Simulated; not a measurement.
Reactions of `[OH][GeH2][SiH2][SiH3]`.

Gas-phase electronic energies from the program, PBE0-D4/def2-TZVP geometries. CBS: MP2 limit from def2 TZ/QZ plus the TZ coupled-cluster correction, frozen cores. This one scheme is used for every species. Functionals use def2-TZVPP. B3LYP here is the variant with VWN-RPA as its local correlation; programs differ in this. No spin–orbit coupling; open shells (•) take unrestricted orbitals. For Ge outer-core shells are correlated without core-valence functions, which leaves a few kJ/mol of doubt a bond. Scalar relativity is left out up to krypton. Each species was taken in one conformer, which may not be the lowest.

```
                                                                                                     reaction  ωB97X-V (kJ/mol)  ωB97M-V (kJ/mol)  B3LYP-D4 (kJ/mol)  CCSD(T)/CBS(def2) (kJ/mol)
                           `[OH][GeH2][SiH2][SiH3]` + `[SiH3][GeH3]` → `[SiH3][SiH2][GeH2][SiH2][GeH3]` + H₂O               -10               -14                -15                         -23
                                                   `[OH][GeH2][SiH2][SiH3]` → `[OH][GeH2]`• + `[SiH2][SiH3]`•               310               300                287                         313
                                                    `[OH][GeH2][SiH2][SiH3]` + H₂ → `[OH][GeH2][SiH3]` + SiH₄               -15               -17                -13                         -11
                                                             `[OH][GeH2][SiH2][SiH3]` → `O[SiH2][SiH2][GeH3]`               -61               -64                -63                         -64
                            `[OH][GeH2][SiH2][SiH3]` + `OBN[SiH3]` → `OBN([SiH3])[SiH3]` + `[OH][GeH2][SiH3]`               -37               -42                -36                         -40
                     `[OH][GeH2][SiH2][SiH3]` + `[NH2][AlH][OH]` → `[NH2][AlH][O][SiH2][SiH3]` + `[OH][GeH3]`               -86               -86                -87                         -83
                                                  `[OH][GeH2][SiH2][SiH3]` + H₂O → `O[SiH2][GeH2][OH]` + SiH₄               -71               -75                -71                         -66
                                             `[OH][GeH2][SiH2][SiH3]` + CH₃NH₂ → `C[NH][GeH2][OH]` + disilane                -4                -3                  1                          -3
`[OH][GeH2][SiH2][SiH3]` + `C[SiH2][SiH]1[CH2][AlH]1` → `[SiH3][SiH2][SiH]1[CH2][AlH]1` + `C[SiH2][GeH2][OH]`                -2                -2                 -2                          -2
                      `[OH][GeH2][SiH2][SiH3]` + `C=C[SiH](O)O` → `O[SiH](O)/C=C/[SiH3]` + `[OH][GeH2][SiH3]`                16                11                 15                          15
```

Largest T1 diagnostic: 0.015, for `[SiH2][SiH3]`•.

Wall times of runs on species here (2 to 17 atoms): PBE0-D4/def2-TZVPP single point (24 runs), 0.05 to 29 s each on 2 to 4 threads, plus one NVIDIA H100 GPU for 2 of the runs; B3LYP-D4/def2-TZVPP single point (24 runs), 0.1 to 23 s each on 2 to 4 threads, plus one NVIDIA H100 GPU for 2 of the runs; wB97X-V/def2-TZVPP single point (24 runs), 0.15 to 22 s each on 2 to 4 threads, plus one NVIDIA H100 GPU for 2 of the runs; wB97M-V/def2-TZVPP single point (24 runs), 0.15 to 29 s each on 2 to 4 threads, plus one NVIDIA H100 GPU for 2 of the runs; PBE0-D4/def2-TZVP vibrational analysis (16 runs), 0.15 s to 5.6 min each on 2 to 4 threads; CCSD(T)/def2-TZVPP single point (24 runs), 0.1 s to 14 min each on 2 to 4 threads, plus one NVIDIA H100 GPU for 2 of the runs. They ran on various AMD EPYC, Arm Neoverse and Intel Xeon processors (where recorded). Some hosts and some GPUs were shared, and the program was a development build.
